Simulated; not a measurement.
Reactions of `[SiH3]B[SiH3]`.

Program: an electronic-structure code. Geometries: PBE0-D4/def2-TZVP. ΔE: electronic, gas phase. CBS: MP2 limit from def2 TZ/QZ plus the TZ coupled-cluster correction, frozen cores. This one scheme is used for every species. For Se outer-core shells are correlated without core-valence functions, which leaves a few kJ/mol of doubt a bond. Scalar relativity is left out up to krypton. Each species was taken in one conformer, which may not be the lowest.

**Question.** Order these by ΔE at CCSD(T)/CBS, lowest first. (Best estimate.)
A. `[SiH3]B[SiH3]` + `OCS` → `[SiH3]BOCS` + SiH₄
B. `[SiH3]B[SiH3]` + CH₃SH → `CSB[SiH3]` + SiH₄
C. `[SiH3]B[SiH3]` + `BC[SiH3]` → `BC([SiH3])B[SiH3]` + SiH₄
D. `[SiH3]B[SiH3]` + `COCOC=O` → `COB[SiH3]` + `O=COC[SiH3]`
E. `[SiH3]B[SiH3]` + `C[Se]C(C)=O` → `C[Se]B[SiH3]` + `CC(=O)[SiH3]`
F. `[SiH3]B[SiH3]` + `[SiH3]S` → `[SiH3]BS[SiH3]` + SiH₄
G. `[SiH3]B[SiH3]` + `C[SiH2]O` → `C[SiH2]OB[SiH3]` + SiH₄
H. `[SiH3]B[SiH3]` → `B[SiH2][SiH3]`

**Answer.** D (-192.0 kJ/mol), A (-166.2 kJ/mol), G (-151.7 kJ/mol), B (-133.4 kJ/mol), F (-116.9 kJ/mol), E (-104.6 kJ/mol), C (-54.5 kJ/mol), H (-20.8 kJ/mol).

Largest T1 diagnostic: 0.015, for `O=COC[SiH3]`.

Wall-clock times of runs on species here (5 to 15 atoms): PBE0-D4/def2-TZVP relaxation (19 runs), 2 s to 2.1 min each; PBE0-D4/def2-TZVP vibrational analysis (15 runs), 7.5 s to 3.3 min each. They ran on 2 to 4 threads of various AMD EPYC, Arm Neoverse and Intel Xeon processors (where recorded). Some hosts were shared with other jobs. The program was a development build.
